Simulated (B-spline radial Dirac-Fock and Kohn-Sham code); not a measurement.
Electron momentum distribution of Sg⁹⁵⁺: Compton profiles

System: Sg⁹⁵⁺ in the configuration [Ne] 3s1 (predicted ground configuration).

Calculated with a radial finite-basis atomic code, using the impulse approximation on Dirac-Fock densities. pz is in atomic units of momentum; subshell profiles are per electron, for a selection of subshells; open shells are spread over both j values by their weights.

| pz | J total | J 2s1/2 | J 2p1/2 | J 2p3/2 | J 3s1/2 |
| --- | --- | --- | --- | --- | --- |
| 0 | 0.1658 | 0.0209 | 0.00981 | 0.0126 | 0.0423 |
| 0.98 | 0.1653 | 0.0209 | 0.00981 | 0.0126 | 0.0419 |
| 1.4 | 0.1649 | 0.0208 | 0.00981 | 0.0126 | 0.0415 |
| 1.9 | 0.1641 | 0.0208 | 0.00981 | 0.0126 | 0.0409 |
| 2.6 | 0.1627 | 0.0206 | 0.00981 | 0.0126 | 0.0398 |
| 3.6 | 0.1601 | 0.0204 | 0.00981 | 0.0126 | 0.0376 |
| 5 | 0.1552 | 0.0199 | 0.00980 | 0.0126 | 0.0337 |
| 6.9 | 0.1473 | 0.0191 | 0.00980 | 0.0126 | 0.0276 |
| 9.6 | 0.1349 | 0.0176 | 0.00976 | 0.0125 | 0.0188 |
| 13 | 0.1204 | 0.0153 | 0.00966 | 0.0122 | 0.0102 |
| 18 | 0.1035 | 0.0116 | 0.00934 | 0.0115 | 0.00459 |
| 26 | 0.08133 | 0.00644 | 0.00835 | 0.00942 | 0.00375 |
| 35 | 0.05747 | 0.00279 | 0.00672 | 0.00659 | 0.00268 |
| 49 | 0.03108 | 0.000778 | 0.00418 | 0.00315 | 0.000692 |

J(0) = 0.1658. The 2p3/2 subshell gives the largest part, 30 %.

Mean momentum ⟨p⟩ by subshell (a.u.): 1s1/2 152, 2s1/2 54.4, 2p1/2 69.3, 2p3/2 49.8, 3s1/2 28.4.
